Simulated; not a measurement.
The gradient vanishes at this geometry of CH6AlN (drawn as C[NH][AlH2]).

```xyz
9

C     -1.2485     0.2788     0.1290
N     -0.0638    -0.5561    -0.0234
Al     1.6335    -0.0510    -0.1520
H     -1.9476     0.1562    -0.7031
H     -0.9533     1.3285     0.1574
H     -1.7868     0.0632     1.0563
H     -0.3008    -1.5396    -0.0536
H      2.7273    -1.1752    -0.3118
H      1.9398     1.4953    -0.0989
```
Charge 0, spin multiplicity 1.

Minimum or saddle, according to frozen-core MP2/def2-TZVP, restricted?

Minimum. Modes (cm⁻¹): 178, 220, 272, 543, 568, 621 (the lowest ones).
